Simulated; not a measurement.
Si22H28 rod of 4 cages (charge 0, multiplicity 1)

Level of theory: PBE0-D3(BJ)/def2-SVP // PBE-D3(BJ)/def2-SVP.

The HOMO is -6.91 eV and the dipole moment is 0.00 D. The LUMO comes out as -1.60 eV, the HOMO–LUMO gap comes out as 5.30 eV and the vertical ionisation energy (Delta-SCF) is 7.89 eV. The total energy is -6381.4710 Ha.

```xyz
50

Si     0.6747    -2.0403    -0.6736
Si    -0.6851    -3.4080     0.6780
Si    -0.6806    -0.6804    -2.0361
Si     2.0404    -0.6748     0.6733
Si    -2.0433    -4.7706    -0.6811
Si    -2.0449    -2.0446    -3.3863
Si    -2.0410    -2.0413     2.0358
Si    -2.0403     0.6747    -0.6733
Si     0.6802     0.6805    -3.3936
Si     0.6807     0.6804     2.0362
Si     3.4079     0.6852    -0.6783
Si    -3.4096    -3.4094    -2.0347
Si    -3.4078    -0.6853     0.6783
Si    -0.6802    -0.6805     3.3937
Si    -0.6747     2.0402     0.6736
Si     2.0411     2.0413    -2.0358
Si    -4.7706    -2.0432    -0.6808
Si     0.6851     3.4079    -0.6780
Si     2.0449     2.0446     3.3863
Si     4.7706     2.0433     0.6808
Si     3.4095     3.4094     2.0347
Si     2.0432     4.7706     0.6811
H      1.5390    -2.9045    -1.5637
H      0.1941    -4.2632     1.5619
H      2.9047    -1.5392     1.5632
H     -1.1781    -5.6465    -1.5539
H     -2.9029    -5.6617     0.1819
H     -1.1716    -2.9024    -4.2696
H     -2.9027    -1.1713    -4.2696
H     -2.9210    -2.9214     2.8952
H     -2.9047     1.5392    -1.5632
H      1.5372    -0.1943    -4.2764
H     -0.1945     1.5375    -4.2765
H      4.2631    -0.1938    -1.5624
H     -4.2816    -4.2813    -2.9096
H     -4.2630     0.1939     1.5625
H     -1.5372     0.1943     4.2764
H      0.1946    -1.5375     4.2765
H     -1.5390     2.9045     1.5637
H      2.9210     2.9214    -2.8952
H     -5.6465    -1.1778    -1.5535
H     -5.6618    -2.9028     0.1820
H     -0.1941     4.2631    -1.5620
H      1.1717     2.9023     4.2697
H      2.9028     1.1713     4.2695
H      5.6466     1.1779     1.5534
H      5.6617     2.9030    -0.1821
H      4.2815     4.2813     2.9096
H      1.1779     5.6465     1.5539
H      2.9028     5.6618    -0.1818
```
Charge 0, spin multiplicity 1.
